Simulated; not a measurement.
Pd(C2H4)2(CO)2 (C₆H₈O₂Pd). Total charge 0; singlet. Geometry PBE-D4/def2-SVP.

```xyz
17

C    -1.8151   -0.6367    0.3329
C    -1.1582   -1.6350   -0.3786
C     0.6127    1.0581   -1.5912
C     0.4336    1.9783   -0.6055
C     2.0309   -1.3666    0.3340
C     0.4096    0.5379    2.3683
O     2.9790   -2.0264    0.2563
O     0.4374    0.9412    3.4528
Pd    0.4276   -0.3186    0.6277
H    -2.2321   -0.8361    1.3319
H    -2.1956    0.2643   -0.1748
H    -1.0052   -1.5553   -1.4657
H    -1.0249   -2.6392    0.0526
H     1.6180    0.7666   -1.9321
H    -0.2384    0.6569   -2.1635
H    -0.5678    2.3513   -0.3392
H     1.2886    2.4592   -0.1058
```

In the def2 sets Pd takes a core potential, while STO-3G treats all electrons; there is no spin–orbit coupling. No other spin state of charge 0 was run. Another isomer (singlet) lies 0.42 eV lower at PBE0-D4/def2-TZVP; other spin states weren't run for this one.

Question: Estimate the orbital energies around the gap (eV) with HF/STO-3G, LDA (SPW92)/def2-TZVP, PBE-D4/def2-TZVP, BLYP-D4/def2-TZVP, r2SCAN-D4/def2-TZVP.

Answer: 
```tsv
orbital	HF/STO-3G	LDA (SPW92)/def2-TZVP	PBE-D4/def2-TZVP	BLYP-D4/def2-TZVP	r2SCAN-D4/def2-TZVP
HOMO−5	-9.29	-8.39	-8.13	-7.93	-8.35
HOMO−4	-6.55	-7.54	-7.26	-7.08	-7.43
HOMO−3	-6.14	-7.35	-7.07	-6.90	-7.26
HOMO−2	-5.13	-6.21	-5.94	-5.78	-6.09
HOMO−1	-4.88	-6.09	-5.83	-5.66	-5.97
HOMO	-4.11	-5.79	-5.54	-5.39	-5.70
LUMO	6.60	-2.26	-1.98	-1.85	-1.80
LUMO+1	7.16	-1.74	-1.48	-1.35	-1.28
LUMO+2	7.41	-1.73	-1.45	-1.33	-1.21
LUMO+3	7.66	-1.62	-1.35	-1.22	-1.14
LUMO+4	8.01	-1.48	-1.19	-1.07	-0.95
LUMO+5	9.21	-1.22	-0.97	-0.84	-0.76
```

Cost: 5 timed runs behind this (inputs of 17 atoms) needed 0.8 to 6.5 s of wall time each (median 4.3 s), on 4 threads of Intel Xeon at 2.6 GHz. For example: BLYP-D4/def2-TZVP single point, 4.3 s; PBE-D4/def2-TZVP single point, 4.7 s; r2SCAN-D4/def2-TZVP single point, 6.5 s. Launch command: `dft run in.yaml --threads 4 --pin off --events-out ev --progress --plain --max-ram 4787MiB`. This isn't a like-for-like benchmark. The hosts were shared, so the times are rough. The program was a development build.
